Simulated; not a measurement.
Kinetic energies: the exact non-interacting value of the Kohn-Sham orbitals and orbital-free approximations, in hartree. Species: Og [Rn] 5f14 6d10 7s2 7p6; S+ [Ne] 3s2 3p3; Ho12+ [Kr] 4d10 4f7 5s2; Al+ [Ne] 3s2. All-electron calculation, non-relativistic Kohn-Sham, PBE, spin-polarised, spherical densities, point nucleus. Program: a radial shooting solver on a logarithmic mesh with Libxc functionals. Every spin shell is full or empty, so the densities are truly spherical. Functionals are evaluated on that one density, not self-consistently.

\begin{tabular}{lrrrr}
functional & Og & S+ & Ho12+ & Al+ \\ \hline
exact & 46322.7 & 397.089 & 12022.2 & 241.635 \\
Thomas-Fermi & 44434 & 368.27 & 11429 & 222.98 \\
von Weizsacker & 14386 & 241.52 & 4557.4 & 156.55 \\
TF + vW & 58819 & 609.79 & 15986 & 379.53 \\
TF + vW/5 & 47311 & 416.57 & 12340 & 254.29 \\
revAPBEK & 46392 & 399.79 & 12044 & 243.26 \\
Pearson & 45979 & 391.01 & 11912 & 237.19 \\
PG1 & 51268 & 495.85 & 13639 & 307.00 \\
DePristo-Kress & 46223 & 397.44 & 11998 & 241.57 \\
Ernzerhof & 46111 & 397.60 & 11964 & 242.12 \\
\end{tabular}

Cost: 4 timed runs behind this took 0.11 to 0.35 s of wall time each, on one thread (processor not recorded).
